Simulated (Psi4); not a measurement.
F₄Se (SMILES F[Se](F)(F)F), singlet, at a near square-pyramidal GFN2-xTB geometry (not the seesaw shape of the ground state); M06-2X/6-31G* (Psi4).

Starting point, a job that works:

The Psi4 input:
```
memory 2 GB

molecule {
0 1
  Se   -0.00203224    0.00254110    0.35944284
  F     0.96817789    1.31904607   -0.34335275
  F     1.32333862   -0.96859697   -0.32517209
  F    -0.96433922   -1.32384594   -0.33559484
  F    -1.31949995    0.96379711   -0.35377550
}

set basis 6-31g*

energy('m06-2x')
print_variables()
```

It converges to -2800.08090 Eh.

Edit:
```diff
-  F     1.32333862   -0.96859697   -0.32517209
+F     0.19677339   -0.14312961    0.25675060
```

**Question.** Predict the outcome of the edited job.

**Answer.** Atom 3 was placed far too close to atom 1. The run ends without an error, but with the wrong result: -2670.00278 Eh against -2800.08090 Eh for the correct input (130.08 Eh). Signs: nuclear repulsion 999.96 Eh in place of 464.12 Eh.

Edit:
```diff
+symmetry d2h
 }
```

**Question.** Predict the outcome of the edited job.

**Answer.** A point group was forced that the molecule lacks. The program stops before any SCF cycle: `Fatal Error: User specified point group (D2h) is not a subgroup of the highest`.

Edit:
```diff
-  F    -1.31949995    0.96379711   -0.35377550
+Ff    -1.31949995    0.96379711   -0.35377550
 }
```

**Question.** What happens when this is run?

**Answer.** The element symbol of atom 5 was typed as Ff. The program stops before any SCF cycle: `qcelemental.exceptions.NotAnElementError: Ff`.

Edit:
```diff
 set basis 6-31g*
+set scf_typ df
```

**Question.** What does the program do after this edit?

**Answer.** An option was typed that Psi4 doesn't have. The program stops before any SCF cycle: `Fatal Error: SCF_TYP is not a valid option.`.
